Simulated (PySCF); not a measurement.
Working out the ionisation energy of Pu

Pu [Rn] 5f6 7s2 (7F) → Pu⁺ [Rn] 5f6 7s1 (8F). All numbers are calculated (PySCF 2.14, scalar relativity by spin-free X2C-1e, in cc-pVDZ-X2C (9s8p6d4f1g, 100 functions)). Frozen: [Xe] 4f14 5d10. Energies in hartree (1 hartree = 27.21139 eV):

```tsv
part	Pu (lower)	Pu⁺ (upper)
UHF	-29566.192866	-29566.018862
CCSD correlation	-0.441165	-0.407504
(T)	-0.018773	-0.014657
```

What does Hartree-Fock give?

(-29566.018862) − (-29566.192866) = 0.174004 hartree = 4.735 eV.

What do CCSD and CCSD(T) give?

The CCSD correlation energies differ by 0.033661 hartree = 0.916 eV and the triples by 0.004116 hartree = 0.112 eV, so CCSD gives 5.651 eV and CCSD(T) 5.763 eV.

A first-order spin-orbit estimate adds 0.022 eV to CCSD(T) (valence), giving 5.785 eV against 6.026 eV (measured; NIST Atomic Spectra Database, ionization energies).

A double-zeta basis recovers only part of the correlation energy.

What remains against the reference includes basis incompleteness, the frozen core and higher excitations.
